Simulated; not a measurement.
All-electron atom: Sg7+ in [Xe] 4f14 5d9 5f14 6s2 6p6 (not the ground configuration). All-electron calculation, scalar-relativistic Kohn-Sham, LDA (Slater exchange, Perdew-Wang correlation), spin-polarised, spherical densities, finite nucleus; open shells are filled with parallel spins first (spin-orbit coupling, left out, can overturn this in heavy ions); Fermi nuclear charge, rms radius 5.97 fm (estimated from 0.836 A^(1/3) + 0.57 fm). Program: a radial shooting solver on a logarithmic mesh with Libxc functionals.

Radial electron density D(r) = 4 pi r^2 rho(r):

r (bohr)   D(r) (e/bohr)    spin D(r)
0.0007295          34.22  -0.00000923
0.000973           47.11   -0.0000125
0.001298           63.57   -0.0000165
0.001717           83.01   -0.0000209
0.00229            105.8   -0.0000253
0.003055           129.1   -0.0000281
0.004074           149.2   -0.0000254
0.005434           160.9  -0.00000507
0.007247           160.3    0.0000779
0.009666           149.0     0.000403
0.01289            138.6      0.00165
0.01706            146.5      0.00600
0.02275            179.8       0.0205
0.03035            213.9       0.0618
0.04047            209.1        0.155
0.05398            176.8        0.298
0.072              183.7        0.380
0.09603            215.2        0.220
0.1281             180.3      0.00698
0.1695             143.0        0.333
0.226              163.9        0.737
0.3015             125.0        0.157
0.4021             67.08        0.376
0.5363             62.95         1.95
0.7153             49.34         1.85
0.954              28.81        0.611
1.272              14.42       0.0505
1.684              4.537      -0.0154
2.245             0.5929     -0.00391
2.995            0.02401    -0.000225
3.994          0.0002071  -0.00000264

D(r) has 5 maxima, at r = 0.00618, 0.0339, 0.0984, 0.232, 0.528 bohr, and minima at 0.0135, 0.0604, 0.168, 0.461 bohr, inside which lie 1.79, 10.61, 30.26, 63.30 electrons.

Timing: the calculation behind this took 0.43 s of wall time on one thread (processor not recorded).
